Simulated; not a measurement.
Values are calculated unless marked as measured or tabulated.
Trend from Fe2+ to Hs2+: ionisation energy by Delta-SCF between NIST ground configurations, and size. Code: a radial shooting solver on a logarithmic mesh with Libxc functionals. Model: Dirac Kohn-Sham, BLYP, spin-unpolarised, spherical densities, finite nucleus; open shells fill j = l - 1/2 first; Fermi nuclear charge, rms radius of each element as measured or else 0.836 A^(1/3) + 0.57 fm.

| species | configuration | IE (eV) | NIST (eV) | kind | -e(HOMO) (eV) | outermost | <r> outermost (bohr) | r at 0.001 e/bohr^3 (bohr) |
|---|---|---|---|---|---|---|---|---|
| Fe2+ | [Ar] 3d6 | 34.121 | 30.65 | exp. | 25.644 (3d5/2) | 3d5/2 | 1.09 | 3.07 |
| Ru2+ | [Kr] 4d6 | 30.284 | 28.470 | semi-emp. | 23.832 (4d5/2) | 4d5/2 | 1.54 | 3.51 |
| Os2+ | [Xe] 4f14 5d6 | 28.048 | 25 | theory | 22.191 (5d5/2) | 5d5/2 | 1.74 | 3.68 |
| Hs2+ | [Rn] 5f14 6d5 7s1 | 26.864 | 29.3 | semi-emp. | 21.560 (6d5/2) | 7s1/2 | 2.52 | 4.00 |

Reference values: NIST Atomic Spectra Database (exp. = measured, semi-emp. = semi-empirical, theory = theoretical value adopted there). Spin polarisation and multiplet splitting are left out, so open shells lie too high by an amount that depends on their filling.

Beside tabulated values, note that spin-unpolarised runs miss the spin-polarisation part of the exchange energy of open shells.

Cost: 8 timed runs behind this took 0.08 to 0.2 s of wall time each (median 0.13 s), on one thread (processor not recorded).
